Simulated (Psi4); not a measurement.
H₄Al₂Br₂O₄, singlet, at a GFN2-xTB geometry (such geometries of metal compounds can be far from the true shape); HF/STO-3G (Psi4).

The Psi4 input:
```
memory 2 GB

molecule mol {
0 1
  Al    1.543944   -0.034273   -0.015928
  Al   -1.543871    0.034345    0.021741
  Br    0.040952    1.858054   -0.027716
  O     2.203254   -0.029968    1.480592
  H     2.626787   -0.028707    2.322552
  O     2.180662   -0.067297   -1.521778
  H     2.587677   -0.086986   -2.371616
  Br   -0.041059   -1.858160    0.019105
  O    -2.165653    0.067118    1.533890
  H    -2.568056    0.086733    2.385927
  O    -2.217956    0.030450   -1.468117
  H    -2.646044    0.029318   -2.307768
}

set basis sto-3g
set reference rhf
set df_basis_scf def2-universal-jkfit

energy('scf')
print_variables()
```

What the program printed (banner, timings and long lists left out):

```
   => Loading Basis Set <=

    Name: STO-3G
    Role: ORBITAL
    Keyword: BASIS

         ---------------------------------------------------------
                                   SCF
               by Justin Turney, Rob Parrish, Andy Simmonett
                          and Daniel G. A. Smith
                              RHF Reference
         ---------------------------------------------------------

  ==> Geometry <==

    Molecular point group: c1
    Full point group: C1

    Geometry (in Angstrom), charge = 0, multiplicity = 1:

       Center              X                  Y                   Z               Mass
    ------------   -----------------  -----------------  -----------------  -----------------
         AL           1.543948279045    -0.034268656305    -0.015570142053    26.981538530000
         AL          -1.543866720955     0.034349343695     0.022098857947    26.981538530000
         BR           0.040956279045     1.858058343695    -0.027358142053    78.918337600000
         O            2.203258279045    -0.029963656305     1.480949857947    15.994914619570
         H            2.626791279045    -0.028702656305     2.322909857947     1.007825032230
         O            2.180666279045    -0.067292656305    -1.521420142053    15.994914619570
         H            2.587681279045    -0.086981656305    -2.371258142053     1.007825032230
         BR          -0.041054720955    -1.858155656305     0.019462857947    78.918337600000
         O           -2.165648720955     0.067122343695     1.534247857947    15.994914619570
         H           -2.568051720955     0.086737343695     2.386284857947     1.007825032230
         O           -2.217951720955     0.030454343695    -1.467759142053    15.994914619570
         H           -2.646039720955     0.029322343695    -2.307410142053     1.007825032230

  Running in c1 symmetry.

  Rotational constants: A =      0.02675  B =      0.02369  C =      0.01671 [cm^-1]
  Rotational constants: A =    802.01139  B =    710.08161  C =    500.86853 [MHz]
  Nuclear repulsion = 1290.328020476215670

  Charge       = 0
  Multiplicity = 1
  Electrons    = 132
  Nalpha       = 66
  Nbeta        = 66

  ==> Algorithm <==

  SCF Algorithm Type is DF.
  DIIS enabled.
  MOM disabled.
  Fractional occupation disabled.
  Guess Type is SAD.
  Energy threshold   = 1.00e-06
  Density threshold  = 1.00e-06
  Integral threshold = 1.00e-12

  ==> Primary Basis <==

  Basis Set: STO-3G
    Blend: STO-3G
    Number of shells: 42
    Number of basis functions: 78
    Number of Cartesian functions: 80
    Spherical Harmonics?: true
    Max angular momentum: 2

   => Loading Basis Set <=

    Name: DEF2-UNIVERSAL-JKFIT
    Role: JKFIT
    Keyword: DF_BASIS_SCF

  ==> Integral Setup <==

  SCF_SUBTYPE=INCORE selected. In-core MEM_DF algorithm will be used.
  Using in-core AOs.

  ==> MemDFJK: Density-Fitted J/K Matrices <==

    J tasked:                   Yes
    K tasked:                   Yes
    wK tasked:                   No
    Algorithm:                 Core
    Schwarz Cutoff:           1E-12
    Mask sparsity (%):      14.9573
    Fitting Condition:        1E-10

   => Auxiliary Basis Set <=

  Basis Set: DEF2-UNIVERSAL-JKFIT
    Blend: DEF2-UNIVERSAL-JKFIT
    Number of shells: 320
    Number of basis functions: 1168
    Number of Cartesian functions: 1504
    Spherical Harmonics?: true
    Max angular momentum: 5

  Minimum eigenvalue in the overlap matrix is 3.1688620723E-01.
  Reciprocal condition number of the overlap matrix is 1.6649972711E-01.
    Using symmetric orthogonalization.

  ==> Pre-Iterations <==

  SCF Guess: Superposition of Atomic Densities via on-the-fly atomic UHF (no occupation information).

   -------------------------
    Irrep   Nso     Nmo
   -------------------------
     A         78      78
   -------------------------
    Total      78      78
   -------------------------

  ==> Iterations <==

                           Total Energy        Delta E     RMS |[F,P]|

   @DF-RHF iter SAD: -5858.62691027938217   -5.85863e+03   0.00000e+00
   @DF-RHF iter   1: -5865.03937285895336   -6.41246e+00   7.62498e-03 DIIS/ADIIS
   @DF-RHF iter   2: -5865.29414935822570   -2.54776e-01   1.65694e-03 DIIS/ADIIS
   @DF-RHF iter   3: -5865.30583799536817   -1.16886e-02   3.15478e-04 DIIS/ADIIS
   @DF-RHF iter   4: -5865.30646003254606   -6.22037e-04   2.70926e-05 DIIS
   @DF-RHF iter   5: -5865.30646476836955   -4.73582e-06   3.72952e-06 DIIS
   @DF-RHF iter   6: -5865.30646490952677   -1.41157e-07   1.02666e-06 DIIS
   @DF-RHF iter   7: -5865.30646492296819   -1.34414e-08   1.68623e-07 DIIS
  Energy and wave function converged.

  ==> Post-Iterations <==

    Orbital Energies [Eh]
    ---------------------

    Doubly Occupied:

       1A   -484.447768     2A   -484.447767     3A    -63.176285
       4A    -63.176120     5A    -57.885563     6A    -57.885537
       7A    -57.724721     8A    -57.724715     9A    -57.724599
      10A    -57.724597    11A    -57.723675    12A    -57.723673
      13A    -20.071213    14A    -20.071192    15A    -20.071070
      16A    -20.071069    17A     -9.128463    18A     -9.128346
      19A     -6.874794    20A     -6.874317    21A     -6.873499
      22A     -6.873406    23A     -6.867596    24A     -6.867472
      25A     -4.800744    26A     -4.800377    27A     -3.033809
      28A     -3.032296    29A     -3.031906    30A     -3.031877
      31A     -3.030841    32A     -3.030240    33A     -2.231163
      34A     -2.230990    35A     -2.230946    36A     -2.230856
      37A     -2.225648    38A     -2.225570    39A     -2.224790
      40A     -2.224732    41A     -2.223340    42A     -2.223292
      43A     -1.166450    44A     -1.165308    45A     -1.153957
      46A     -1.153728    47A     -0.899694    48A     -0.869861
      49A     -0.606944    50A     -0.594027    51A     -0.549132
      52A     -0.545231    53A     -0.440599    54A     -0.420967
      55A     -0.395765    56A     -0.378136    57A     -0.345445
      58A     -0.339187    59A     -0.325690    60A     -0.320762
      61A     -0.311343    62A     -0.307660    63A     -0.306845
      64A     -0.302412    65A     -0.301696    66A     -0.301402

    Virtual:

      67A      0.328435    68A      0.348579    69A      0.492822
      70A      0.501958    71A      0.502728    72A      0.531533
      73A      0.598901    74A      0.612569    75A      0.840089
      76A      0.842653    77A      0.956042    78A      0.989147

    Final Occupation by Irrep:
              A
    DOCC [    66 ]
    NA   [    66 ]
    NB   [    66 ]

  @DF-RHF Final Energy: -5865.30646492296819

   => Energetics <=

    Nuclear Repulsion Energy =           1290.3280204762156700
    One-Electron Energy =              -10789.8628356957560754
    Two-Electron Energy =                3634.2283502965719890
    Total Energy =                      -5865.3064649229681891

Computation Completed

Properties will be evaluated at   0.000000,   0.000000,   0.000000 [a0]

Properties computed using the SCF density matrix

 Multipole Moments:

 ------------------------------------------------------------------------------------
     Multipole            Electronic (a.u.)      Nuclear  (a.u.)        Total (a.u.)
 ------------------------------------------------------------------------------------

 L = 1.  Multiply by 2.5417464519 to convert [e a0] to [Debye]
 Dipole X            :         -0.0010769            0.0011127            0.0000358
 Dipole Y            :         -0.0010638            0.0010986            0.0000348
 Dipole Z            :         -0.0864676            0.0892182            0.0027506
 Magnitude           :                                                    0.0027511

 ------------------------------------------------------------------------------------

  Variable Map:
  ----------------------------------------------------------------------------
  "CURRENT ENERGY"           =>   -5865.306464922968
  "CURRENT REFERENCE ENERGY" =>   -5865.306464922968
  "DD SOLVATION ENERGY"      =>       0.000000000000
  "HF KINETIC ENERGY"        =>    5857.587620988685
  "HF POTENTIAL ENERGY"      =>  -11722.894085911652
  "HF TOTAL ENERGY"          =>   -5865.306464922968
  "HF VIRIAL RATIO"          =>       2.001317751340
  "NUCLEAR REPULSION ENERGY" =>    1290.328020476216
  "ONE-ELECTRON ENERGY"      =>  -10789.862835695756
  "PCM POLARIZATION ENERGY"  =>       0.000000000000
  "PE ENERGY"                =>       0.000000000000
  "SCF ITERATION ENERGY"     =>   -5865.306464922968
  "SCF ITERATIONS"           =>       7.000000000000
  "SCF TOTAL ENERGY"         =>   -5865.306464922968
  "TWO-ELECTRON ENERGY"      =>    3634.228350296572

  Array Variable Map:
  ----------------------------------------------------------------------------
  "CURRENT DIPOLE"           =>       0.000035799164 ... 0.002750644653 1 by 3
  "SCF DIPOLE"               =>       0.000035799164 ... 0.002750644653 1 by 3
  "SCF TOTAL ENERGIES"       =>   -5858.626910279382 ... -5865.306464922968 1 by 8
```
